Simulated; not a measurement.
Reactions of C$_{2}$H$_{5}$FOSi (`C=C(F)[SiH2]O`).

Gas-phase electronic energies from the program, PBE0-D4/def2-TZVP geometries. CBS: MP2 limit from def2 TZ/QZ plus the TZ coupled-cluster correction, frozen cores. This one scheme is used for every species. For Ge, Se outer-core shells are correlated without core-valence functions, which leaves a few kJ/mol of doubt a bond. Scalar relativity is left out up to krypton. Each species was taken in one conformer, which may not be the lowest.

Problem. Order these by ΔE at CCSD(T)/CBS, lowest first. (Estimate.)
A. `C=C(F)[SiH2]O` → `C=CF` + `O[SiH]`
B. `C=C(F)[SiH2]O` + H₂Se → `C=C(F)[SiH2][SeH]` + H₂O
C. `C=C(F)[SiH2]O` + `C[NH][GeH3]` → `C[N]([GeH3])[SiH2]O` + `C=CF`

Solution. C (-0.84 eV), B (+0.24 eV), A (+1.90 eV).

Largest T1 diagnostic: 0.016, for `O[SiH]`.

Wall times of runs on species here: PBE0-D4/def2-TZVP relaxation (8 runs), 0.8 to 80 s each. They ran on 2 to 4 threads of various AMD EPYC and Arm Neoverse processors (where recorded), plus one NVIDIA H100 GPU for one of the runs. Some shared hosts and GPUs; development build.
